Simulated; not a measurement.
Consider the formal exchange of groups at the Si–Si bond: `F[SiH](F)[SiH3]` + `CC[TeH]` → `CC([SiH3])[TeH]` + `F[SiH2]F`.

Program: an electronic-structure code. Geometries: PBE0-D4/def2-TZVP. ΔE: electronic, gas phase. CBS: MP2 limit from def2 TZ/QZ plus the TZ coupled-cluster correction, frozen cores. This one scheme is used for every species. DFT in def2-TZVPP. B3LYP here is the variant with VWN-RPA as its local correlation; programs differ in this. Elements past krypton have def2 core potentials. For Te outer-core shells are correlated without core-valence functions, which leaves a few kJ/mol of doubt a bond.

```tsv
level	ΔE (kJ/mol)	difference from CCSD(T)/CBS
ωB97X-V	-3.0	9.2
ωB97M-V	-10.6	1.6
PBE	11.4	23.6
B3LYP	5.4	17.6
SCS-MP2/def2-TZVPP	-19.3	-7.1
CCSD/def2-TZVPP	-9.8	2.4
HF/def2-QZVPP	-3.5	8.7
MP2/def2-QZVPP	-23.6	-11.4
SCS-MP2/def2-QZVPP	-19.5	-7.3
CCSD/CBS(def2)	-10.2	2.0
CCSD(T)/CBS	-12.2	0
```

Largest T1 diagnostic among the species: 0.013.

In def2-TZVPP, CCSD(T) changes the Hartree–Fock value by −8.7 kJ/mol (the triples alone add −1.9 kJ/mol) and MP2 changes it by −20.2 kJ/mol. The D4 term adds −8.5 kJ/mol with B3LYP and −4.6 kJ/mol with PBE0; it sums over pairs of atoms, weighted by their polarisabilities, and B3LYP, whose exchange is more repulsive, gets the larger term. From PBE to PBE0 (25 % exact exchange), in def2-TZVPP and without D4, ΔE moves by −4.9 kJ/mol.

CCSD(T)/CBS has its own doubt, a few kJ/mol and more with outer-core shells, so smaller differences from it don't rank the levels.

Wall-clock times of runs on species here (5 to 12 atoms): PBE0-D4/def2-TZVPP single point (4 runs), 0.6 to 3.6 s each on 2 to 4 threads; CCSD(T)/def2-QZVPP single point, 11 s on 4 threads; PBE0-D4/def2-TZVP relaxation (4 runs), 2.6 to 39 s each on 2 to 4 threads; PBE0-D4/def2-TZVP vibrational analysis (3 runs), 4.1 s to 2 min each on 2 to 4 threads. They ran on Arm Neoverse V1 or Arm Neoverse V2 (where recorded). Some hosts were shared, so the times are rough. The program was a development build.
